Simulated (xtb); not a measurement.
xtb input (GFN2-xTB):

```bash
xtb mol.xyz --gfn 2 --ohess tight --chrg 0 --uhf 0
```
mol.xyz:
```
19

C     -1.09364114    -0.12597279     2.15242597
Si    -0.39913253    -0.13346805     0.45390973
Si    -0.43395685     2.08946887    -0.39862495
Si    -1.82182689    -1.44517974    -0.94405511
N      1.20442395    -0.78699824     0.38786072
Si     2.67244643    -0.12870114    -0.24945501
H     -0.46536025     0.49215989     2.79902286
H     -2.10378163     0.28613090     2.19539748
H     -1.15993791    -1.16033839     2.55442991
H      0.14230924     2.14345304    -1.76690545
H      0.26659870     3.02600573     0.48870375
H     -1.81908294     2.52211818    -0.53243923
H     -1.39672500    -1.32503143    -2.34494418
H     -1.73225151    -2.87849776    -0.53666133
H     -3.26244666    -1.03463700    -0.82529950
H      1.25725598    -1.70684617     0.68028468
H      2.82066387    -0.52494050    -1.74038519
H      3.81995879    -0.60327628     0.44885485
H      2.55993282     1.35842666    -0.16854586
```

Output:

```
           -------------------------------------------------
          |                Calculation Setup                |
           -------------------------------------------------

           -------------------------------------------------
          |                 G F N 2 - x T B                 |
           -------------------------------------------------

        Reference                      10.1021/acs.jctc.8b01176
      * Hamiltonian:
        H0-scaling (s, p, d)           1.850000    2.230000    2.230000
        zeta-weighting                 0.500000
      * Dispersion:
        s8                             2.700000
        a1                             0.520000
        a2                             5.000000
        s9                             5.000000
      * Repulsion:
        kExp                           1.500000    1.000000
        rExp                           1.000000
      * Coulomb:
        alpha                          2.000000
        third order                    shell-resolved
        anisotropic                    true
        a3                             3.000000
        a5                             4.000000
        cn-shift                       1.200000
        cn-exp                         4.000000
        max-rad                        5.000000

          ...................................................
          :                      SETUP                      :
          :.................................................:
          :  # basis functions                  61          :
          :  # atomic orbitals                  57          :
          :  # shells                           29          :
          :  # electrons                        38          :
          :  max. iterations                   250          :
          :  Hamiltonian                  GFN2-xTB          :
          :  restarted?                      false          :
          :  GBSA solvation                  false          :
          :  PC potential                    false          :
          :  electronic temp.          300.0000000     K    :
          :  accuracy                    1.0000000          :
          :  -> integral cutoff          0.2500000E+02      :
          :  -> integral neglect         0.1000000E-07      :
          :  -> SCF convergence          0.1000000E-05 Eh   :
          :  -> wf. convergence          0.1000000E-03 e    :
          :  Broyden damping             0.4000000          :
          :  net charge                          0          :
          :  unpaired electrons                  0          :
          ...................................................

 iter      E             dE          RMSdq      gap      omega  full diag
   1    -18.6661222 -0.186661E+02  0.508E+00    3.85       0.0  T
   2    -18.8108055 -0.144683E+00  0.242E+00    3.56       1.0  T
   3    -18.8141060 -0.330044E-02  0.163E+00    3.57       1.0  T
   4    -18.8136797  0.426289E-03  0.853E-01    3.57       1.0  T
   5    -18.8135807  0.989626E-04  0.366E-01    3.59       1.0  T
   6    -18.8151365 -0.155578E-02  0.309E-01    3.60       1.0  T
[...]
eigval :     3022.79  3038.90  3459.82
 reduced masses (amu)
   1: 20.49   2: 19.97   3: 22.69   4: 23.43   5: 22.12   6: 23.95   7:  2.41   8:  2.88
   9:  3.35  10: 16.76  11: 21.05  12: 20.99  13: 10.02  14:  3.10  15: 13.94  16: 16.23
  17: 17.38  18:  3.22  19: 21.51  20:  6.30  21:  4.16  22:  6.08  23:  5.34  24: 23.21
  25:  8.25  26:  3.70  27: 12.60  28: 16.78  29:  3.06  30:  2.50  31:  3.25  32:  2.32
  33:  3.77  34:  2.33  35:  4.07  36:  2.58  37:  2.00  38:  2.25  39:  6.14  40: 13.84
  41:  4.50  42:  2.98  43:  1.60  44:  1.61  45:  2.05  46:  1.96  47:  1.94  48:  1.83
  49:  2.05  50:  1.56  51:  1.79  52:  1.63  53:  1.80  54:  1.95  55:  1.61  56:  1.62
  57:  1.86
 IR intensities (km·mol⁻¹)
   1:  0.11   2:  0.15   3:  0.04   4:  0.01   5:  0.05   6:  0.06   7:  1.47   8:  0.05
   9:  0.04  10:  0.66  11:  1.29  12:  2.81  13:  0.16  14:  0.09  15:  8.17  16: 24.60
  17:  6.98  18: 25.27  19:  2.87  20: 13.37  21:  4.56  22: 18.39  23: 33.66  24: 17.56
  25: 24.61  26: 48.99  27:104.89  28: 24.07  29:845.54  30:393.28  31:217.58  32:290.92
  33: 61.32  34:114.18  35: 75.70  36:154.17  37: 80.97  38:447.34  39:191.72  40:306.19
  41:223.22  42:  5.77  43:  0.35  44:  0.00  45: 25.29  46:248.15  47: 46.27  48:683.96
  49:534.05  50:167.89  51:432.35  52:281.03  53:364.68  54: 39.61  55: 22.91  56: 21.92
  57:  0.40
 Raman intensities (Ä⁴*amu⁻¹)
   1:  0.00   2:  0.00   3:  0.00   4:  0.00   5:  0.00   6:  0.00   7:  0.00   8:  0.00
   9:  0.00  10:  0.00  11:  0.00  12:  0.00  13:  0.00  14:  0.00  15:  0.00  16:  0.00
  17:  0.00  18:  0.00  19:  0.00  20:  0.00  21:  0.00  22:  0.00  23:  0.00  24:  0.00
  25:  0.00  26:  0.00  27:  0.00  28:  0.00  29:  0.00  30:  0.00  31:  0.00  32:  0.00
  33:  0.00  34:  0.00  35:  0.00  36:  0.00  37:  0.00  38:  0.00  39:  0.00  40:  0.00
Molecule has no symmetry elements
It seems to be the C1 point group
  41:  0.00  42:  0.00  43:  0.00  44:  0.00  45:  0.00  46:  0.00  47:  0.00  48:  0.00
  49:  0.00  50:  0.00  51:  0.00  52:  0.00  53:  0.00  54:  0.00  55:  0.00  56:  0.00
  57:  0.00
 output can be read by thermo (or use thermo option).
 writing <g98.out> molden fake output.
 recommended (thermochemical) frequency scaling factor: 1.0
           -------------------------------------------------
          |             Thermodynamic Functions             |
           -------------------------------------------------

c1  symmetry found (for desy threshold:  0.10E+00) used in thermo

          ...................................................
          :                      SETUP                      :
          :.................................................:
          :  # frequencies                          50      :
          :  # imaginary freq.                       1      :
          :  linear?                             false      :
          :  only rotor calc.                    false      :
          :  symmetry                               c1      :
          :  rotational number                       1      :
          :  scaling factor                  1.0000000      :
          :  rotor cutoff                   50.0000000 cm⁻¹ :
          :  imag. cutoff                  -20.0000000 cm⁻¹ :
          :.................................................:

    mode    ω/cm⁻¹     T·S(HO)/kcal·mol⁻¹    T·S(FR)/kcal·mol⁻¹   T·S(vib)
   ------------------------------------------------------------------------
       1      8.30    -2.49855 (  0.08%)    -1.58716 ( 99.92%)    -1.58786
       2     24.85    -1.84948 (  5.75%)    -1.26328 ( 94.25%)    -1.29698
       3     48.70    -1.45178 ( 47.38%)    -1.06412 ( 52.62%)    -1.24778
       4     81.36    -1.15023 ( 87.51%)    -0.91222 ( 12.49%)    -1.12052
       5    100.31    -1.02808 ( 94.19%)    -0.85018 (  5.81%)    -1.01774
       6    123.34    -0.90858 ( 97.37%)    -0.78899 (  2.63%)    -0.90544
       7    134.36    -0.85946 ( 98.12%)    -0.76364 (  1.88%)    -0.85766
       8    157.30    -0.76982 ( 98.99%)    -0.71695 (  1.01%)    -0.76928
       9    174.44    -0.71171 ( 99.33%)    -0.68632 (  0.67%)    -0.71154
      10    238.63    -0.54057 ( 99.81%)    -0.59351 (  0.19%)    -0.54067
   ------------------------------------------------------------------------

   temp. (K)  partition function   enthalpy   heat capacity  entropy
                                   cal/mol     cal/K/mol   cal/K/mol   J/K/mol
 298.15  VIB  0.948E+06             6870.849     38.751     44.651
         ROT  0.825E+06              888.752      2.981     30.053
         INT  0.782E+12             7759.601     41.732     74.704
         TR   0.180E+28             1481.254      4.968     40.937
         TOT                        9240.8550    46.6999   115.6409   483.8415

       T/K    H(0)-H(T)+PV         H(T)/Eh          T*S/Eh         G(T)/Eh
   ------------------------------------------------------------------------
    298.15    0.147262E-01    0.138366E+00    0.549447E-01    0.834210E-01
   ------------------------------------------------------------------------

         :::::::::::::::::::::::::::::::::::::::::::::::::::::
         ::                  THERMODYNAMIC                  ::
         :::::::::::::::::::::::::::::::::::::::::::::::::::::
         :: total free energy         -18.542066856021 Eh   ::
         ::.................................................::
         :: total energy              -18.625487870065 Eh   ::
         :: zero point energy           0.123639493472 Eh   ::
         :: G(RRHO) w/o ZPVE           -0.040218479428 Eh   ::
         :: G(RRHO) contrib.            0.083421014044 Eh   ::
         :::::::::::::::::::::::::::::::::::::::::::::::::::::
imag cut-off (cm-1) :    5.00
 found            1  significant imaginary frequency
 writing imag mode distorted coords to xtbhess.xyz
 for further optimization.

optimized geometry written to: xtbopt.xyz

           -------------------------------------------------
Note: The following floating-point exceptions are signalling: IEEE_UNDERFLOW_FLAG IEEE_DENORMAL
normal termination of xtb
          | TOTAL ENERGY              -18.625487870065 Eh   |
          | TOTAL ENTHALPY            -18.487122136828 Eh   |
          | TOTAL FREE ENERGY         -18.542066856021 Eh   |
          | GRADIENT NORM               0.000433575612 Eh/α |
          | HOMO-LUMO GAP               3.537429731198 eV   |
           -------------------------------------------------

------------------------------------------------------------------------
------------------------------------------------------------------------
 total:
 SCF:
 ANC optimizer:
 analytical hessian:
```
